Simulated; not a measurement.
Gas-phase electronic energies from the program, PBE0-D4/def2-TZVP geometries. CCSD(T)/CBS adds triple-zeta CCSD(T) − MP2 to the extrapolated MP2 energy (def2 sets, frozen cores). This one scheme is used for every species. Functionals use def2-TZVPP. For Ge outer-core shells are correlated without core-valence functions, which leaves a few kJ/mol of doubt a bond. Scalar relativity is left out up to krypton. Each species was taken in one conformer, which may not be the lowest.

`C=[C]1[CH2][GeH]1[NH2]` + CH₄ → `C=[C]1[CH2][GeH]1[CH3]` + NH₃  (formal exchange of groups at a Ge–N bond)

```
  level  ΔE (eV)
PBE0-D4     0.09
 B2PLYP     0.14
```

Question: What does CCSD(T)/CBS give? (Estimate.)

Answer: the program gave: +0.09 eV. The listed levels differ from it by 0.00, 0.05 eV.

Largest T1 diagnostic among the species: 0.012.

In def2-TZVPP, CCSD(T) changes the Hartree–Fock value by −0.10 eV (the triples alone add −0.00 eV) and MP2 changes it by −0.11 eV.

CCSD(T)/CBS has its own doubt, a few kJ/mol and more with outer-core shells, so smaller differences from it don't rank the levels.

Wall-clock times of runs on species here: PBE0-D4/def2-TZVP relaxation (4 runs), 0.85 to 62 s each. They ran on 2 to 4 threads of AMD EPYC 7R13 or Arm Neoverse V1 (where recorded), plus one NVIDIA H100 GPU for one of the runs. Some shared hosts and GPUs; development build.
